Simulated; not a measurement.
The radon ion Rn9+, configuration [Kr] 4d10 4f14 5s2 5p(1/2: 1, 3/2: 4) 5d10 (not the ground configuration). Method: Dirac Kohn-Sham, PBE, spin-unpolarised, spherical densities, finite nucleus; Fermi nuclear charge, rms radius 5.6915 fm; computed with a radial shooting solver on a logarithmic mesh with Libxc functionals. Some entries of the table are withheld. Estimate them.

orbital,occ.,eigenvalue (eV),r(max) (bohr)
1s1/2,2,-98492.43,0.009126
2s1/2,2,-18028.58,0.05366
2p1/2,2,-17360.97,0.03889
2p3/2,4,-14610.17,0.04707
3s1/2,2,-4521.036,0.1511
3p1/2,2,-4215.830,(1)
3p3/2,4,-3593.631,(2)
3d3/2,4,(3),0.1212
3d5/2,6,(4),0.1257
4s1/2,2,-1178.003,0.3380
4p1/2,2,(5),0.3347
4p3/2,4,(6),0.3673
4d3/2,4,-667.0536,0.3568
4d5/2,6,-637.8448,0.3665
4f5/2,6,-351.4434,(7)
4f7/2,8,-344.3602,(8)
5s1/2,2,-328.4007,0.7181
5p1/2,1,-278.8252,0.7449
5p3/2,4,-244.8617,0.8162
5d3/2,4,-171.8347,0.9017
5d5/2,6,-166.8110,0.9255

Answer. 
(1) 3p1/2 r(max) (bohr): 0.1403
(2) 3p3/2 r(max) (bohr): 0.1567
(3) 3d3/2 eigenvalue (eV): -3094.533
(4) 3d5/2 eigenvalue (eV): -2964.240
(5) 4p1/2 eigenvalue (eV): -1043.006
(6) 4p3/2 eigenvalue (eV): -886.4483
(7) 4f5/2 r(max) (bohr): 0.3183
(8) 4f7/2 r(max) (bohr): 0.3227

Run time: the calculation behind this took 0.11 s of wall time on one thread (processor not recorded).
